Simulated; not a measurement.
**Molecular dynamics of BF$_{3}$H$_{2}$**

Input file:

```yaml
crystal:
  periodic: [false, false, false]
  atoms:
    - { symbol: H, position_ang: [-0.155998, 0.096051, -1.862879] }
    - { symbol: H, position_ang: [0.296394, -0.51345, -1.915849] }
    - { symbol: F, position_ang: [-0.57331, -1.07006, 1.165415] }
    - { symbol: B, position_ang: [-0.03435, 0.103121, 0.940512] }
    - { symbol: F, position_ang: [-0.791415, 1.11739, 0.596913] }
    - { symbol: F, position_ang: [1.25878, 0.266948, 1.075888] }
basis:
  gaussian: { orbitals: def2-SVP }
hamiltonian:
  xc: pbe0
md:
  timestep: 0.5
  n_steps: 250
  ensemble: nvt_langevin
  temperature: 300.0
  initial_velocities: maxwell_boltzmann
  seed: 699998
  friction: 0.001
scf:
  lower_state_search: "off"
```

Launched with:

```bash
$ dft run input.yaml --threads 1 --pin off --max-ram 2048MiB --backend cpu --events-out ev --progress --plain --runs-dir out
```

It starts from a relaxed structure.

Output, in part (one step line in 5, the closing report, with atoms numbered from 0):

```
md step     0: t =     0.00 fs  T =   250.0 K  F+E_penalty+E_count = -8848.02609586 eV  E_kin = 0.193890 eV  (11 SCF iters)
md step     5: t =     2.50 fs  T =   211.2 K  F+E_penalty+E_count = -8847.99602864 eV  E_kin = 0.163827 eV  (14 SCF iters)
md step    10: t =     5.00 fs  T =   172.4 K  F+E_penalty+E_count = -8847.96347417 eV  E_kin = 0.133717 eV  (14 SCF iters)
md step    15: t =     7.50 fs  T =   193.3 K  F+E_penalty+E_count = -8847.97530724 eV  E_kin = 0.149930 eV  (19 SCF iters)
md step    20: t =    10.00 fs  T =   158.0 K  F+E_penalty+E_count = -8847.93545736 eV  E_kin = 0.122557 eV  (14 SCF iters)
md step    25: t =    12.50 fs  T =   135.3 K  F+E_penalty+E_count = -8847.91937452 eV  E_kin = 0.104933 eV  (13 SCF iters)
md step    30: t =    15.00 fs  T =   169.8 K  F+E_penalty+E_count = -8847.94690464 eV  E_kin = 0.131673 eV  (13 SCF iters)
md step    35: t =    17.50 fs  T =   133.1 K  F+E_penalty+E_count = -8847.91529546 eV  E_kin = 0.103249 eV  (13 SCF iters)
md step    40: t =    20.00 fs  T =   149.8 K  F+E_penalty+E_count = -8847.93232519 eV  E_kin = 0.116168 eV  (14 SCF iters)
md step    45: t =    22.50 fs  T =   187.4 K  F+E_penalty+E_count = -8847.95655086 eV  E_kin = 0.145338 eV  (19 SCF iters)
md step    50: t =    25.00 fs  T =   154.5 K  F+E_penalty+E_count = -8847.92080222 eV  E_kin = 0.119825 eV  (14 SCF iters)
md step    55: t =    27.50 fs  T =   170.3 K  F+E_penalty+E_count = -8847.93884589 eV  E_kin = 0.132092 eV  (13 SCF iters)
md step    60: t =    30.00 fs  T =   206.7 K  F+E_penalty+E_count = -8847.96746899 eV  E_kin = 0.160301 eV  (13 SCF iters)
md step    65: t =    32.50 fs  T =   188.4 K  F+E_penalty+E_count = -8847.95505763 eV  E_kin = 0.146096 eV  (14 SCF iters)
md step    70: t =    35.00 fs  T =   217.2 K  F+E_penalty+E_count = -8847.98373346 eV  E_kin = 0.168475 eV  (19 SCF iters)
md step    75: t =    37.50 fs  T =   205.5 K  F+E_penalty+E_count = -8847.98497298 eV  E_kin = 0.159370 eV  (14 SCF iters)
md step    80: t =    40.00 fs  T =   151.6 K  F+E_penalty+E_count = -8847.94242087 eV  E_kin = 0.117551 eV  (13 SCF iters)
md step    85: t =    42.50 fs  T =   169.0 K  F+E_penalty+E_count = -8847.95324339 eV  E_kin = 0.131041 eV  (19 SCF iters)
md step    90: t =    45.00 fs  T =   158.1 K  F+E_penalty+E_count = -8847.94193575 eV  E_kin = 0.122588 eV  (20 SCF iters)
md step    95: t =    47.50 fs  T =    83.1 K  F+E_penalty+E_count = -8847.88949787 eV  E_kin = 0.064419 eV  (13 SCF iters)
md step   100: t =    50.00 fs  T =   125.1 K  F+E_penalty+E_count = -8847.91934700 eV  E_kin = 0.097032 eV  (13 SCF iters)
md step   105: t =    52.50 fs  T =   126.8 K  F+E_penalty+E_count = -8847.92699456 eV  E_kin = 0.098325 eV  (13 SCF iters)
md step   110: t =    55.00 fs  T =   123.6 K  F+E_penalty+E_count = -8847.90736484 eV  E_kin = 0.095868 eV  (14 SCF iters)
md step   115: t =    57.50 fs  T =   183.4 K  F+E_penalty+E_count = -8847.94670082 eV  E_kin = 0.142269 eV  (19 SCF iters)
md step   120: t =    60.00 fs  T =   163.9 K  F+E_penalty+E_count = -8847.93276162 eV  E_kin = 0.127117 eV  (13 SCF iters)
md step   125: t =    62.50 fs  T =   157.4 K  F+E_penalty+E_count = -8847.92647367 eV  E_kin = 0.122039 eV  (13 SCF iters)
md step   130: t =    65.00 fs  T =   225.9 K  F+E_penalty+E_count = -8847.97990407 eV  E_kin = 0.175204 eV  (19 SCF iters)
md step   135: t =    67.50 fs  T =   191.0 K  F+E_penalty+E_count = -8847.95796955 eV  E_kin = 0.148126 eV  (12 SCF iters)
md step   140: t =    70.00 fs  T =   189.4 K  F+E_penalty+E_count = -8847.94975972 eV  E_kin = 0.146877 eV  (14 SCF iters)
md step   145: t =    72.50 fs  T =   244.6 K  F+E_penalty+E_count = -8847.99720136 eV  E_kin = 0.189720 eV  (19 SCF iters)
md step   150: t =    75.00 fs  T =   207.3 K  F+E_penalty+E_count = -8847.97126681 eV  E_kin = 0.160784 eV  (20 SCF iters)
md step   155: t =    77.50 fs  T =   160.8 K  F+E_penalty+E_count = -8847.94235248 eV  E_kin = 0.124689 eV  (14 SCF iters)
md step   160: t =    80.00 fs  T =   166.7 K  F+E_penalty+E_count = -8847.95267929 eV  E_kin = 0.129311 eV  (19 SCF iters)
md step   165: t =    82.50 fs  T =   130.4 K  F+E_penalty+E_count = -8847.91778801 eV  E_kin = 0.101115 eV  (13 SCF iters)
md step   170: t =    85.00 fs  T =   136.2 K  F+E_penalty+E_count = -8847.92917116 eV  E_kin = 0.105656 eV  (13 SCF iters)
md step   175: t =    87.50 fs  T =   185.9 K  F+E_penalty+E_count = -8847.96569480 eV  E_kin = 0.144210 eV  (19 SCF iters)
md step   180: t =    90.00 fs  T =   138.5 K  F+E_penalty+E_count = -8847.92423917 eV  E_kin = 0.107403 eV  (14 SCF iters)
md step   185: t =    92.50 fs  T =   153.5 K  F+E_penalty+E_count = -8847.92917407 eV  E_kin = 0.119059 eV  (12 SCF iters)
md step   190: t =    95.00 fs  T =   208.1 K  F+E_penalty+E_count = -8847.97715678 eV  E_kin = 0.161374 eV  (19 SCF iters)
md step   195: t =    97.50 fs  T =   145.3 K  F+E_penalty+E_count = -8847.93588905 eV  E_kin = 0.112672 eV  (14 SCF iters)
md step   200: t =   100.00 fs  T =   135.4 K  F+E_penalty+E_count = -8847.92217812 eV  E_kin = 0.105028 eV  (19 SCF iters)
md step   205: t =   102.50 fs  T =   182.5 K  F+E_penalty+E_count = -8847.95239666 eV  E_kin = 0.141572 eV  (20 SCF iters)
md step   210: t =   105.00 fs  T =   124.0 K  F+E_penalty+E_count = -8847.91082765 eV  E_kin = 0.096163 eV  (14 SCF iters)
md step   215: t =   107.50 fs  T =   145.3 K  F+E_penalty+E_count = -8847.93763020 eV  E_kin = 0.112686 eV  (19 SCF iters)
md step   220: t =   110.00 fs  T =   181.9 K  F+E_penalty+E_count = -8847.97537060 eV  E_kin = 0.141061 eV  (19 SCF iters)
md step   225: t =   112.50 fs  T =    94.8 K  F+E_penalty+E_count = -8847.90463668 eV  E_kin = 0.073515 eV  (13 SCF iters)
md step   230: t =   115.00 fs  T =   121.8 K  F+E_penalty+E_count = -8847.92039839 eV  E_kin = 0.094497 eV  (19 SCF iters)
md step   235: t =   117.50 fs  T =   175.0 K  F+E_penalty+E_count = -8847.95963759 eV  E_kin = 0.135760 eV  (19 SCF iters)
md step   240: t =   120.00 fs  T =    86.5 K  F+E_penalty+E_count = -8847.88937480 eV  E_kin = 0.067099 eV  (14 SCF iters)
md step   245: t =   122.50 fs  T =   105.6 K  F+E_penalty+E_count = -8847.90638910 eV  E_kin = 0.081935 eV  (20 SCF iters)
md step   250: t =   125.00 fs  T =   141.6 K  F+E_penalty+E_count = -8847.93356447 eV  E_kin = 0.109840 eV  (20 SCF iters)
Total energy: -8847.93358664 eV, -325.1555619641 hartree
Atom 0 at     0.802689    -2.105705    -1.868189 Å, force     0.176385     0.076697     0.057709 eV/Å
Atom 1 at     0.146978    -2.408134    -2.090295 Å, force    -0.174659    -0.065678    -0.043668 eV/Å
Atom 2 at    -0.542724    -1.090078     1.160608 Å, force     0.141352    -0.482905     0.232217 eV/Å
Atom 3 at    -0.046812     0.082768     0.910847 Å, force     1.338361     1.096643    -0.143722 eV/Å
Atom 4 at    -0.842214     0.998293     0.392045 Å, force     0.446961    -0.119675     0.198932 eV/Å
Atom 5 at     1.256401     0.375029     1.151005 Å, force    -1.928400    -0.505081    -0.301468 eV/Å
Dipole moment:    -0.029627    -0.035021     0.003002 e Å
```

All steps were run. The mean temperature of the second half is 47 % below the set value. A run of 0.12 ps of so small a system gives no equilibrium averages.

The same pairs are bonded in the first frame and the last. Pairs count as bonded within 1.25 times the sum of covalent radii (0.12 Å more for H–H).

Last frame:

```xyz
6
Properties=species:S:1:pos:R:3
H 0.803 -2.106 -1.868
H 0.147 -2.408 -2.090
F -0.543 -1.090 1.161
B -0.047 0.083 0.911
F -0.842 0.998 0.392
F 1.256 0.375 1.151
```

Time of the run: 4.1 min on 1 thread of Arm Neoverse V2, on a shared host, peak memory 0.099 GiB.
